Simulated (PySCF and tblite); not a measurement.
C6H13N, numbered as in [NH2:1][CH:2]1[CH2:3][CH2:4][CH2:5][CH2:6][CH2:7]1.

Free energies: PBE0-D3(BJ)/def2-TZVP (IEF-PCM, chloroform) on PBE0-D3(BJ)/def2-SVP structures plus GFN2-xTB thermal terms, symmetry and mirror images included. Conformers within 3 kcal/mol (GFN2-xTB free energy) were kept, 8 at most. GIAO shieldings: WP04/pcSseg-1 (IEF-PCM, chloroform). Shifts are against TMS (¹H), TMS (¹³C), NH3 (¹⁵N) at the same level. Programs: PySCF with density fitting and tblite.

Torsions listed: H1–N1–C2–C3. The 6-ring runs over atoms 2–3–4–5–6–7. Of a mirror pair one member is shown.

```
conformer                                              shape   symmetry  E(GFN2) kcal/mol  E(DFT) kcal/mol
        1  6-ring chair (all substituents equatorial); -179°  C1 (pair)              0.00             0.00
        2   6-ring chair (all substituents equatorial); -61°         Cs              0.88             0.03
        3                      6-ring chair (N1 axial); 180°  C1 (pair)              1.08             1.42
        4                      6-ring chair (N1 axial); -61°         Cs              1.35             1.49
```

Q: How much do the weights at 298.15 K and the averaged shift of H2 depend on how the conformers are weighted?

A: 
```csv
weighting,1 (%),2 (%),3 (%),4 (%),δ (ppm),rms dipole (D)
"DFT energy with thermal terms, symmetry and mirror images (full scheme)",57,36,4,2,2.26,1.58
DFT energy with symmetry and mirror images,62,30,6,3,2.24,1.59
bare DFT energy,47,45,4,4,2.32,1.58
GFN2-xTB energy with symmetry and mirror images,75,9,12,4,2.19,1.60
GFN2-xTB free energy,74,11,10,4,2.20,1.60
leading conformer alone,100,0,0,0,2.06,1.62
equal weights,25,25,25,25,2.53,1.56
"full scheme, search stopped after three starts",0,0,0,100,2.98,1.50
```

The largest departure from the full scheme, 0.72 ppm, comes with: full scheme, search stopped after three starts.


¹⁵N shifts are against a computed isolated NH3 molecule, about 20 ppm from the liquid.

Timing: the run behind this (20 atoms in its input) took 6.8 min on one thread of Intel Xeon Platinum 8559C. The host was shared with other jobs, which can slow a run.
